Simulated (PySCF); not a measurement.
Input for PySCF:
```python
from pyscf import gto, scf, dft

mol = gto.M(
    atom='''
C     1.78448905    0.55139951   -0.27580427
C     0.84323602   -0.28027089    0.59942922
C    -0.53704454   -0.30196726   -0.02611863
C    -1.43870416    0.82989416    0.39522636
O    -0.87634296   -1.15105377   -0.80958542
H     2.78965850    0.53729004    0.13842081
H     1.45031079    1.58496763   -0.33377587
H     1.81814479    0.14217677   -1.28261326
H     1.21987298   -1.30267625    0.65448158
H     0.79796690    0.14413006    1.60286304
H    -0.90562319    1.77636090    0.35650951
H    -1.75206771    0.66092796    1.42437461
H    -2.31937746    0.87091983   -0.23997308
''',
    basis='3-21g',
    verbose=4,
)

mf = dft.RKS(mol)
mf.xc = 'r2scan'
mf.kernel()
```

What does this run give for the total energy, number of basis functions, HOMO energy, nuclear repulsion energy, Mulliken (on the basis functions themselves) charges in atom order, dipole moment?


```json
{
 "total_energy": "-231.0506 Eh",
 "number_of_basis_functions": "61",
 "HOMO energy": "-5.34 eV",
 "nuclear_repulsion_energy": "177.2627 Eh",
 "Mulliken (on the basis functions themselves) charges in atom order": "C1 -0.64, C2 -0.55, C3 0.46, C4 -0.73, O5 -0.45, H6 0.23, H7 0.22, H8 0.24, H9 0.25, H10 0.22, H11 0.24, H12 0.25, H13 0.25",
 "dipole_moment": "2.62 D"
}
```
